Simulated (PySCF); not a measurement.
Screening by computed properties: pick the candidate that meets the target.

Each SMILES stands for a single optimised conformer of the isolated species, non-relativistic unless stated; the electronic structure was computed with PySCF and density fitting.

Dipoles, sizes and rotational constants follow the conformer. The torsions of the flexible species, by atom-mapped SMILES:
- `[CH3:1][C:2](=[O:3])[SiH2:4][Br:5]`: C1–C2–Si4–Br5 -1°
- `[CH:1]#[C:2][C:3](=[O:4])[N:5]([CH3:6])[CH3:7]`: C2–C3–N5–C6 0°
- `[CH3:1][CH2:2][O:3][c:4]1[cH:5][cH:6][cH:7][cH:8][c:9]1[F:10]`: C1–C2–O3–C4 -79°, C2–O3–C4–C5 -5°
- `[CH:1]#[C:2][CH2:3][NH:4][CH3:5]`: C2–C3–N4–C5 -177°
- `[CH2:1]=[N:2][CH:3]1[CH2:4][CH2:5]1`: C1–N2–C3–C4 -146°
- `[CH:1]#[C:2][C@@H:3]([CH3:4])[NH2:5]`: H–N5–C3–C2 56°, H–N5–C3–C2 173°

Question: Wanted: vertical ionisation energy below 9.1 eV (ΔSCF CAM-B3LYP/def2-SVPD) and smallest rotational constant above 0.9 GHz (PBE0-D3(BJ)/def2-SVP), at PBE0-D3(BJ)/def2-SVP geometries. Which candidate meets both?
A. `C#CC(=O)N(C)C`
B. `CCOc1ccccc1F`
C. `CC(=O)[SiH2]Br`
D. `CNCC#C`
E. `C1C(N=C)C1`

Answer: D. Computed values:
| species | vertical ionisation energy | smallest rotational constant |
| --- | --- | --- |
| CCOc1ccccc1F | 8.36 eV | 0.752 GHz |
| CNCC#C | 9.00 eV | 2.221 GHz |
| C#CC(=O)N(C)C | 9.28 eV | 1.503 GHz |
| CC(=O)[SiH2]Br | 9.46 eV | 0.990 GHz |
| C1C(N=C)C1 | 9.79 eV | 3.197 GHz |

Question: Wanted: HOMO–LUMO gap between 8.6 eV and 9.6 eV (CAM-B3LYP/def2-SVPD) and lowest singlet excitation above 5.6 eV (TDDFT CAM-B3LYP/def2-SVPD), at PBE0-D3(BJ)/def2-SVP geometries. Which candidate meets both?
A. `CNCC#C`
B. `C#CC(=O)N(C)C`
C. `CCOC1=CC=CC=C1F`
D. `[SiH2](Br)C(=O)C`
E. `C#C[C@@H](C)N`

Answer: A. Computed values:
| species | HOMO–LUMO gap | lowest singlet excitation |
| --- | --- | --- |
| [SiH2](Br)C(=O)C | 8.24 eV | 3.60 eV |
| CCOC1=CC=CC=C1F | 8.45 eV | 5.17 eV |
| C#CC(=O)N(C)C | 8.78 eV | 4.95 eV |
| CNCC#C | 9.37 eV | 6.06 eV |
| C#C[C@@H](C)N | 9.81 eV | 6.35 eV |

Question: Wanted: lowest triplet excitation (Tamm–Dancoff) below 5 eV (TDA CAM-B3LYP/def2-SVPD) and static isotropic polarisability above 90 au (CAM-B3LYP/def2-SVPD), at PBE0-D3(BJ)/def2-SVP geometries. Which candidate meets both?
A. `C#CC(=O)N(C)C`
B. `C#CCNC`
C. `CC(=O)[SiH2]Br`
D. `O(c1ccccc1F)CC`

Answer: D. Computed values:
```
       species  lowest triplet excitation (Tamm–Dancoff)  static isotropic polarisability
CC(=O)[SiH2]Br                                   2.96 eV                          75.8 au
O(c1ccccc1F)CC                                   3.98 eV                          98.2 au
 C#CC(=O)N(C)C                                   4.34 eV                          72.0 au
        C#CCNC                                   5.34 eV                          57.4 au
```

Question: Wanted: dipole moment below 2 D (CAM-B3LYP/def2-SVPD) and electronic spatial extent ⟨r²⟩ about the centre of nuclear charge below 1000 bohr² (CAM-B3LYP/def2-SVPD), at PBE0-D3(BJ)/def2-SVP geometries. Which candidate meets both?
A. `C#CC(=O)N(C)C`
B. `C#CCNC`
C. `O(c1ccccc1F)CC`
D. `CC(=O)[SiH2]Br`

Answer: B. Computed values:
```csv
species,dipole moment,electronic spatial extent ⟨r²⟩ about the centre of nuclear charge
C#CCNC,1.21 D,561 bohr²
CC(=O)[SiH2]Br,1.38 D,1064 bohr²
O(c1ccccc1F)CC,2.61 D,1532 bohr²
C#CC(=O)N(C)C,4.01 D,795 bohr²
```

Wall-clock times with 10 to 19 atoms in the input: PBE0-D3(BJ)/def2-SVP geometry optimisation (5 runs), 19 s to 3.6 min each; TDDFT CAM-B3LYP/def2-SVPD (6 runs), 64 s to 5.3 min each. They ran on one thread of various Arm Neoverse and Intel Xeon processors (where recorded). Each time covers all that its run computed. Some hosts were shared with other jobs.
